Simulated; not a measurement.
Species: H. Configuration: 1s1.

All-electron calculation, Dirac Kohn-Sham, PW91, spin-unpolarised, spherical densities, point nucleus. Program: a radial shooting solver on a logarithmic mesh with Libxc functionals.

Energy parts (eV):
total: -12.525
kinetic: 12.211
electron-nucleus: -25.746
Hartree: 7.897
exchange-correlation: -6.887

Orbitals (lengths in bohr, moments of r in powers of bohr; <r^-3> diverges for s and p1/2):
orbital  occ.  eigenvalue (eV)  <r^4>  <r^-3>   <1/r>    <r>  small-component weight
1s1/2       1          -6.5453  36.99       -  0.9462  1.635                1.19e-05

The highest occupied level is 1s1/2 at -6.545 eV. Summed over all electrons, <r^2> = 3.666 bohr^2, which gives a Langevin (diamagnetic) susceptibility term of -2.9 x 10^-6 cm^3/mol. For comparison, the ionisation energy in NIST's Atomic Spectra Database is 13.598 eV (theoretical). In exact Kohn-Sham theory the highest level is minus the ionisation energy, but local and semilocal functionals leave it too shallow, through self-interaction and a potential that decays too fast; potentials with the right tail come closer.

Beside tabulated values, note that spin-unpolarised runs miss the spin-polarisation part of the exchange energy of open shells.

Time and hardware: the calculation behind this took 0.05 s of wall time on one thread (processor not recorded).
